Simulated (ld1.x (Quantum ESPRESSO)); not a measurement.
**Es (Z = 99), ultrasoft: configuration errors across variants**

ld1.x (Quantum ESPRESSO) 7.5 input, shortened:

```
&input
   title='Es', zed=99., rel=1, dft='PZ', iswitch=3,
   config='[Rn] 5f11 6d0 7s1.5 7p0'
 /
 &inputp
   pseudotype=3, tm=.true., lloc=-1, rcloc=1.90,
   nlcc=.false.,
   which_augfun='PSQ', rmatch_augfun_nc=.true.
 /
8
7S  1  0   1.50   0.00  2.70  3.55  0.0
7S  1  0   0.00   3.40  2.70  3.55  0.0
6P  2  1   6.00   0.00  2.25  2.80  0.0
7P  3  1   0.00   0.00  2.25  2.80  0.0
6D  3  2   0.00   0.00  2.60  2.90  0.0
6D  3  2   0.00   0.35  2.60  2.90  0.0
5F  4  3  11.00   0.00  1.45  1.65  0.0
5F  4  3   0.00   1.05  1.45  1.65  0.0
 &test
   configts(1)='5f11 6p6 6d0 7s1.5 7p0'
 /
```

All-electron excitation energies from the reference (eV): (1) 5f11 6p6 6d0 7s2 7p0 -2.773; (2) 5f11 6p6 6d0 7s1 7p0 4.164; (3) 5f11 6p6 6d0 7s0 7p0 16.909.

The overlap operator is not positive definite (basis up to 400 Ry) in “base”, “waves 6d (bound): rcut 2.60, rcutus 3.58 bohr; 6d channel at 0.35 Ry: rcut 2.60, rcutus 3.58 bohr”, “core correction a·sin(br)/r model core inside 0.84 bohr”, “all radii scaled by about 1.12 (s 3.98, p 3.14, d 3.24, f 1.84 bohr, rcut 3.02/2.52/2.92/1.62); local potential all-electron potential smoothed inside 2.12 bohr (lloc = -1)”. Such files are unfit for use, however small their errors in these radial tests.

4 further variants failed, have other tests or another functional or relativity, and are left out.

A true bound ghost makes a file unfit for plane-wave use even where its test errors are small: the radial tests pick states by their node count and pass the ghost by.

Errors AE − PS in meV (a dash: test not solved or not reliable):

| change | (1) | (2) | (3) | bound ghosts |
| --- | --- | --- | --- | --- |
| base | +2.3 | -3.1 | -11 | not determined (overlap not positive) |
| waves 6d (bound): rcut 2.60, rcutus 3.58 bohr; 6d channel at 0.35 Ry: rcut 2.60, rcutus 3.58 bohr | +2.3 | -3.1 | -11 | not determined (overlap not positive) |
| core correction a·sin(br)/r model core inside 0.84 bohr | +2.2 | -3.4 | -16 | not determined (overlap not positive) |
| all radii scaled by about 1.12 (s 3.98, p 3.14, d 3.24, f 1.84 bohr, rcut 3.02/2.52/2.92/1.62); local potential all-electron potential smoothed inside 2.12 bohr (lloc = -1) | – | – | – | d (s, p not tested, overlap not positive) |

Task: Give the same row for: local potential all-electron potential smoothed inside 3.10 bohr (lloc = -2).

Result: +2.9, -2.6, -11; bound ghosts: none.

Time and hardware: 5 timed runs behind this took 2.1 to 4.4 s of wall time each (median 2.3 s), on one thread (processor not recorded).
